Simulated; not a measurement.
Correlation energies from several functionals, in hartree. Species: Cd+ [Kr] 4d10 5s1; Be+ [He] 2s1; No2+ [Rn] 5f14. All-electron calculation, non-relativistic Kohn-Sham, exchange-only B88, spin-polarised, spherical densities, point nucleus. Program: a radial shooting solver on a logarithmic mesh with Libxc functionals. Every spin shell is full or empty, so the densities are truly spherical. Functionals are evaluated on that one density, not self-consistently.

functional      Cd+        Be+     No2+
PW92        -4.5053   -0.17269  -10.911
PZ          -4.5027   -0.17190  -10.924
Wigner      -2.5016   -0.10846  -5.4569
PBEsol      -2.8377  -0.068571  -7.3201
LYP         -2.3915  -0.061515  -5.6076
P86         -2.8383  -0.054621  -7.3572
PW91        -2.7093  -0.061822  -7.0371
AM05        -4.1954   -0.15096  -10.339
OP (B88)    -2.3238  -0.068467  -5.5374
TPSS        -2.5080  -0.051946  -6.5772
SCAN        -2.5041  -0.050247  -6.6426
Tao-Mo      -2.4211  -0.036968  -6.4645

Cost: 3 timed runs behind this took 0.05 to 0.24 s of wall time each, on one thread (processor not recorded).
